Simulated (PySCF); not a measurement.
Si(H)(F)(Cl)(OMe) (CH4ClFOSi), SMILES CO[SiH](F)Cl.

The structure is a stationary point at B3LYP-D3(BJ)/def2-SVP. The structure was generated by enumeration, and PubChem lists no compound with its InChIKey, so it may never have been made. Other conformers were not sampled.

Two levels are set side by side: PBE/def2-TZVP (PySCF) and CAM-B3LYP/def2-TZVP (PySCF). Same geometry, gas phase. Differences are taken from unrounded values.

```tsv
quantity	CAM-B3LYP	PBE	PBE minus CAM-B3LYP
orbital gap (eV)	12.09	7.17	-4.92
highest occupied level (eV)	-10.45	-7.37	3.08
lowest empty level (eV)	1.64	-0.20	-1.84
dipole moment (D)	2.35	2.16	-0.19
mean polarisability (bohr³)	49.6	52.3	2.7
```

PBE's occupied levels lie high since its potential decays too fast outside the molecule; exact exchange lowers them and widens the gap. Loosely held outer electrons make PBE densities more polarisable. Differences between two approximate levels are no errors against the true value.

Rough cost on one machine, each run with all the roots and properties that it gave: CAM-B3LYP against PBE within a factor of 2.
